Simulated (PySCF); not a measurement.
H₆Ga₂, singlet, at the geometry of the source list.

Input for PySCF:
```python
from pyscf import gto, scf, dft

mol = gto.M(
    atom='''
Ga    1.31930000   -0.00000000    0.00000000
Ga   -1.31930000   -0.00000000    0.00000000
H     0.00000000    1.25700000   -0.00000000
H     2.04980000    0.00000000    1.36690000
H     2.04980000    0.00000000   -1.36690000
H     0.00000000   -1.25700000   -0.00000000
H    -2.04980000    0.00000000    1.36690000
H    -2.04980000    0.00000000   -1.36690000
''',
    basis='def2-svp',
    verbose=4,
)

mf = dft.RKS(mol)
mf.xc = 'b3lyp'
mf.kernel()
```

Q: What does this run give for the nuclear repulsion energy, Mulliken (on the basis functions themselves) charges in atom order, dipole moment, number of basis functions?

A: 
The nuclear repulsion energy comes out as 291.7269 Eh and the Mulliken (on the basis functions themselves) charges in atom order is Ga1 0.27, Ga2 0.27, H3 -0.11, H4 -0.08, H5 -0.08, H6 -0.11, H7 -0.08, H8 -0.08. The dipole moment is 0.00 D and the number of basis functions is 94.
